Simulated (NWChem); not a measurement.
|  | SMILES | formula | geometry optimised at |
|---|---|---|---|
| A | [OH][W](=[S])([Cl])=[NH] | WNH2SOCl | PBE0/def2-SVP |
| B | BI | BH2I | PBE0/def2-SVP |
| C | [NH]=[Nb]([NH2])([F])[F] | NbN2H3F2 | PBE0/def2-SVP |
| D | [O]=[W](=[O])=[O] | WO3 | PBE0/def2-SVP |

Q: Rank by dipole moment, lowest first, as NWChem gives it at MN15/def2-SVP; def2 core potentials past Kr. Flexible species stand in one conformer each, which need not be the lowest.

A: B (0.25 D), C (2.67 D), A (3.57 D), D (5.97 D)
